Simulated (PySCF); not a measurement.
Isomers C7H5F2N:

A. `c1cc(N=C)c(F)c(F)c1`
B. SMILES C#Cc1c(F)c(F)cn1C
C. `InChI=1S/C7H5F2N/c1-2-4-5(3-10)6(4)7(8)9/h1,4-7H/t4-,5+,6+/m1/s1`

Spectrum 1. $^{1}$H NMR (400 MHz, computed): δ 6.23 (m, 1H), 3.66 (s, 3H), 3.34 (s, 1H). $^{13}$C{$^{1}$H} NMR (computed): δ 153.9 (C), 146.9 (C), 110.3 (CH), 103.4 (C), 96.4 (CH), 76.3 (C), 36.3 (CH3).

Spectrum 2. $^{1}$H NMR (400 MHz, computed): δ 7.92 (m, 1H), 7.81 (m, 1H), 7.36 (m, 1H), 7.17 (m, 1H), 7.15 (m, 1H). $^{13}$C{$^{1}$H} NMR (computed): δ 162.6 (CH2), 161.3 (C), 147.3 (C), 147.3 (C), 129.0 (CH), 125.8 (CH), 118.6 (CH).

Spectrum 3. $^{1}$H NMR (400 MHz, computed): δ 6.52 (m, 1H), 1.99 (m, 1H), 1.97 (m, 1H), 1.73 (m, 1H), 1.64 (d, 1H). $^{13}$C{$^{1}$H} NMR (computed): δ 122.1 (C), 118.5 (CH), 83.5 (C), 78.7 (CH), 35.4 (CH), 14.7 (CH), 9.1 (CH).

PySCF calculation with geometry from GFN2-xTB and NMR shieldings at PBE0/pcSseg-1/GIAO; one computed conformer, non-relativistic, rapidly exchanging positions averaged, gas phase.

References, each an isolated molecule treated in the same way: $^{1}$H (σref 31.72), $^{13}$C (σref 186.93) vs TMS. Splittings of carbon signals by F and P are missing where no couplings were computed. Where no couplings were computed, multiplicities follow the n + 1 count of equivalent neighbours, and m marks all less simple cases (inequivalent or close neighbours, rings, F or P nearby). Shifts are as computed. Against solution values, carbons near 30 ppm lie about +3 ppm off and those near 130 ppm about +5 ppm. Of 1211 compounds with measured shifts, 218 miss one by over three times the rms of a fit or turn the order of signals round; such compounds aren't used in these exercises.

Which spectrum belongs to which compound?

Answers

1–B, 2–A, 3–C.

- Spectrum 1 (B): 7 $^{13}$C signals; δC 153.9 is an aromatic carbon bearing fluorine; δC 146.9 is an aromatic carbon bearing fluorine.
- Spectrum 2 (A): 7 $^{13}$C signals; δC 161.3 is an aromatic carbon bearing fluorine; δC 147.3 is an aromatic carbon bearing fluorine.
- Spectrum 3 (C): 7 $^{13}$C signals; δC 122.1 is a nitrile carbon; δC 118.5 is an sp3 CH bonded to 2 F.

Cost: 3 timed runs behind this (PBE0/pcSseg-1 NMR shielding; inputs of 15 atoms) took 26 s to 2 min of wall time each, on one thread (processor not recorded).
